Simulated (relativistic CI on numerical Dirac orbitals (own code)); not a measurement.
**Slater and spin-orbit integrals, Cn⁴⁸⁺**

Computed by Dirac-Coulomb-Breit CI, orbitals from a KLI potential per configuration, model QED, unscaled Slater integrals (own radial code, finite nucleus).

Slater integrals F^k, G^k are unscaled and averaged over j, outside the closed core [Kr] 4d10; ζ comes from projecting the Hamiltonian with its Breit term on Σ l·s of the shell.

- 4f14 5s2 5p2: F^2(5p,5p) = 221560, ζ(5p) = 1.463e+06 cm⁻¹; <r>(5p) = 0.4629, <r^2>(5p) = 0.241 (bohr units).
- 4f14 5s2 5p 5d: ζ(5p) = 1.4646e+06, F^2(5p,5d) = 211440, G^1(5p,5d) = 258450, G^3(5p,5d) = 165800, ζ(5d) = 146930 cm⁻¹; <r>(5p) = 0.4629, <r^2>(5p) = 0.241, <r>(5d) = 0.4959, <r^2>(5d) = 0.2773 (bohr units).
- 4f14 5s 5p3: F^2(5p,5p) = 221600, G^1(5s,5p) = 274410, ζ(5p) = 1.4592e+06 cm⁻¹; <r>(5s) = 0.422, <r^2>(5s) = 0.199, <r>(5p) = 0.4628, <r^2>(5p) = 0.2409 (bohr units).

Averages of the first 10 configurations, taken without configuration mixing, which lowers the lowest level and can move excited configurations by several eV; other configurations of the list can lie among them:

| Configuration | Parity | States | Average energy above the lowest level (eV) |
| --- | --- | --- | --- |
| 4f14 5s2 5p2 | even | 15 | 361.4 |
| 4f14 5s2 5p 5d | odd | 60 | 653.9 |
| 4f14 5s 5p3 | odd | 40 | 656.5 |
| 4f14 5s2 5d2 | even | 45 | 949.4 |
| 4f14 5p4 | even | 15 | 961.4 |
| 4f14 5s2 5p 5f | even | 84 | 889.6 |
| 4f14 5s 5p2 5d | even | 300 | 945.1 |
| 4f14 5s2 5p 5g | odd | 108 | 1097.5 |
| 4f14 5s2 5f2 | even | 91 | 1418.4 |
| 4f14 5s 5p2 5f | odd | 420 | 1181.3 |

Run time: the calculation behind this took 1.5 s on one thread (processor not recorded).
